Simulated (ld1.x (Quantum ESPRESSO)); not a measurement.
**Logarithmic derivatives: nickel, RRKJ**

nickel (Ni), norm-conserving RRKJ (Kleinman–Bylander form), made with ld1.x (Quantum ESPRESSO) 7.5 (revPBE, scalar-relativistic). Core [Ne], reference 3s2 3p6 3d8 4s0 4p0 (charge +2). Waves: 3p (bound): rc 0.70 bohr; 3d (bound): rc 1.60 bohr; 3s (bound): rc 1.00 bohr. Local part: the s channel. Core correction: none.

The phase is arctan(r·u′/u) with u = r·R(r), unwrapped; energies in Ry, scanned from -12 to 5 Ry. A pole is an energy at which the radial function vanishes at the test radius. The pseudo phase is shifted by a multiple of π to meet the all-electron one at the reference energy, and phase errors are pseudo minus all-electron; the curves can meet again beyond the range given. Levels narrower than the energy grid can be missing from the lists of poles.

Problem. For each channel, where are the poles, and over which energies does the pseudopotential scatter like the atom?

Solution.

| channel | radius (bohr) | reference energy (Ry) | poles, all-electron | poles, pseudo | unbroken range about the reference energy with phases within 0.05 rad | phase error 1 Ry above the reference energy (rad) |
| --- | --- | --- | --- | --- | --- | --- |
| s | 1.75 | -9.61 | -9.49 | -9.49, 4.39 | below -2.2 | -0.000 |
| p | 1.75 | -6.69 | -6.49 | -6.49 | below -0.2 | -0.000 |
| d | 1.75 | -2.08 | -1.54 | -1.53 | below 0.7 | +0.010 |

Phases in the p channel:

| E (Ry) | all-electron | pseudo |
| --- | --- | --- |
| -12.00 | 1.381 | 1.381 |
| -11.52 | 1.375 | 1.375 |
| -11.04 | 1.369 | 1.369 |
| -10.56 | 1.362 | 1.361 |
| -10.08 | 1.353 | 1.353 |
| -9.60 | 1.343 | 1.343 |
| -9.12 | 1.330 | 1.330 |
| -8.64 | 1.313 | 1.312 |
| -8.16 | 1.287 | 1.287 |
| -7.68 | 1.239 | 1.238 |
| -7.20 | 1.081 | 1.080 |
| -6.72 | -1.220 | -1.220 |
| -6.24 | -1.674 | -1.674 |
| -5.76 | -1.750 | -1.750 |
| -5.28 | -1.789 | -1.790 |
| -4.80 | -1.819 | -1.819 |
| -4.32 | -1.846 | -1.847 |
| -3.84 | -1.874 | -1.876 |
| -3.36 | -1.906 | -1.908 |
| -2.88 | -1.943 | -1.946 |
| -2.40 | -1.989 | -1.994 |
| -1.92 | -2.049 | -2.056 |
| -1.44 | -2.130 | -2.141 |
| -0.96 | -2.246 | -2.265 |
| -0.48 | -2.422 | -2.457 |
| 0.00 | -2.700 | -2.761 |
| 0.48 | -3.108 | -3.200 |
| 0.96 | -3.568 | -3.660 |
| 1.44 | -3.928 | -3.998 |
| 1.92 | -4.161 | -4.211 |
| 2.40 | -4.310 | -4.347 |
| 2.88 | -4.411 | -4.440 |
| 3.36 | -4.482 | -4.507 |
| 3.84 | -4.536 | -4.557 |
| 4.32 | -4.578 | -4.597 |
| 4.80 | -4.611 | -4.629 |

The run behind this took 1.9 s of wall time on one thread (processor not recorded).
